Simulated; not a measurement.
Species: Cf2+. Configuration: [Rn] 5f10.

Method: Dirac Kohn-Sham, OLYP, spin-unpolarised, spherical densities, point nucleus; open shells fill j = l - 1/2 first; computed with a radial shooting solver on a logarithmic mesh with Libxc functionals.

Energy parts (eV):
| part | energy |
|---|---|
| total | -901212.12 |
| kinetic | 1151182.20 |
| electron-nucleus | -2369258.65 |
| Hartree | 331836.28 |
| exchange-correlation | -14971.95 |

Orbitals (lengths in bohr, moments of r in powers of bohr; r(max) is where P^2 peaks; r(90%) holds 90 % of the orbital's charge):
orbital,occ.,eigenvalue (eV),<r>,r(max),r(90%),<r^2>,small-component weight
1s1/2,2,-135455.3,0.01237,0.007183,0.0231,0.0002171,1.49e-01
2s1/2,2,-25943.38,0.05106,0.04389,0.0813,0.003165,3.55e-02
2p1/2,2,-25053.45,0.04099,0.03074,0.0700,0.002151,3.56e-02
2p3/2,4,-19781.58,0.05208,0.04050,0.0847,0.003309,2.92e-02
3s1/2,2,-6689.686,0.1334,0.1244,0.197,0.02055,1.23e-02
3p1/2,2,-6287.921,0.1249,0.1147,0.190,0.01835,1.22e-02
3p3/2,4,-5052.520,0.1448,0.1340,0.217,0.02439,1.03e-02
3d3/2,4,-4438.504,0.1243,0.1024,0.193,0.01814,1.02e-02
3d5/2,6,-4197.645,0.1301,0.1074,0.201,0.01973,9.79e-03
4s1/2,2,-1775.387,0.2883,0.2760,0.413,0.09401,4.57e-03
4p1/2,2,-1591.605,0.2857,0.2715,0.414,0.09308,4.46e-03
4p3/2,4,-1259.018,0.3239,0.3081,0.467,0.1192,3.73e-03
4d3/2,4,-973.4338,0.3181,0.2948,0.470,0.1165,3.52e-03
4d5/2,6,-913.7788,0.3291,0.3049,0.486,0.1245,3.35e-03
4f5/2,6,-537.1286,0.3128,0.2553,0.481,0.1139,3.01e-03
4f7/2,8,-520.7586,0.3181,0.2597,0.489,0.1177,2.94e-03
5s1/2,2,-414.7233,0.5891,0.5638,0.831,0.3882,1.56e-03
5p1/2,2,-340.1252,0.6084,0.5766,0.865,0.4160,1.46e-03
5p3/2,4,-255.4901,0.6894,0.6502,0.980,0.5337,1.19e-03
5d3/2,4,-147.5502,0.7577,0.6911,1.10,0.6524,9.75e-04
5d5/2,6,-134.9949,0.7858,0.7144,1.14,0.7017,9.15e-04
5f5/2,6,-19.0226,1.161,0.8630,1.87,1.669,4.63e-04
5f7/2,4,-17.3866,1.205,0.8814,1.96,1.810,4.37e-04
6s1/2,2,-70.3307,1.303,1.189,1.85,1.897,3.74e-04
6p1/2,2,-48.4558,1.453,1.292,2.10,2.376,2.98e-04
6p3/2,4,-35.3325,1.717,1.505,2.49,3.328,2.11e-04

The highest occupied level is 5f7/2 at -17.387 eV. The density falls to 0.001 e/bohr^3 at r = 3.60 bohr. For comparison, the ionisation energy in NIST's Atomic Spectra Database is 22.4 eV (semi-empirical). In exact Kohn-Sham theory the highest level is minus the ionisation energy, but local and semilocal functionals leave it too shallow, through self-interaction and a potential that decays too fast; potentials with the right tail come closer. Summed over all electrons, <r^2> = 53.75 bohr^2, which gives a Langevin (diamagnetic) susceptibility term of -42.6 x 10^-6 cm^3/mol.

Beside tabulated values, note that spin-unpolarised runs miss the spin-polarisation part of the exchange energy of open shells.

The run behind this needed 0.25 s of wall time on one thread (processor not recorded).
